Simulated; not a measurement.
Ga13+, 18 electrons, occupied as [He] 2s2 2p5 3s2 3p6 3d1 (not the ground configuration). Calculated with a radial shooting solver on a logarithmic mesh with Libxc functionals: scalar-relativistic Kohn-Sham, PBEsol, spin-polarised, spherical densities, finite nucleus; open shells are filled with parallel spins first; Fermi nuclear charge, rms radius 3.9973 fm.

Normalised radial functions P(r) = r R(r), r in bohr:

```
   r/bohr * 2p up (the largest magnitude, 2.26, reaches the edge; | marks zero)
 0.002541 *
 0.003556 *
 0.004976 |*
 0.006963 |*
 0.009744 | *
  0.01363 |  *
  0.01908 |     *
   0.0267 |         *
  0.03736 |                *
  0.05228 |                          *
  0.07258 |                                     *
   0.1016 |                                                 *
   0.1421 |                                                      *
   0.1989 |                                                 *
   0.2783 |                                 *
   0.3894 |               *
   0.5449 |    *
   0.7625 |*
    1.067 *
    1.493 *
```

2p up: eigenvalue -1579.7 eV, 0 radial nodes, <r> = 0.187 bohr, 90 % of the charge inside 0.305 bohr.

The calculation behind this took 0.15 s of wall time on one thread (processor not recorded).
